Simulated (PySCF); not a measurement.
Ligands exchanged one at a time, Al N(CH3)2-I. All species are isolated molecules in the gas phase. One relaxed conformer stands for each flexible species; it need not be the lowest. Strings in code marks are SMILES.

The S1–T1 gap (TDA) from two functionals at the same geometries (B3LYP-D3(BJ)/def2-SVP), both in PySCF: PBE-D3(BJ)/def2-TZVP and B3LYP-D3(BJ)/def2-TZVP. B3LYP has the VWN-RPA correlation part, as in Gaussian. Excitations are Tamm–Dancoff values on a coarser integration grid. The basis has no diffuse functions, so Rydberg states are missing or too high.

| species | PBE-D3(BJ)/def2-TZVP (eV) | B3LYP-D3(BJ)/def2-TZVP (eV) |
|---|---|---|
| 0 of 3 N(CH3)2 replaced by I (`C[N](C)[Al]([N](C)C)[N](C)C`) | 0.14 | 0.18 |
| 1 of 3 N(CH3)2 replaced by I (`C[N](C)[Al]([N](C)C)[I]` (C–N–Al–I torsion -20°, I–Al–N–C torsion -20°)) | 0.20 | 0.22 |
| 2 of 3 N(CH3)2 replaced by I (`C[N](C)[Al]([I])[I]` (C–N–Al–I torsion 0°)) | 0.27 | 0.27 |
| 3 of 3 N(CH3)2 replaced by I (`[I][Al]([I])[I]`) | 0.24 | 0.27 |

Over these rows, drawn at random from the members with no instability flagged (it was tested for open shells, ions and some series alone), PBE minus B3LYP-D3(BJ): mean -0.02 eV, from -0.04 eV to -0.01 eV.
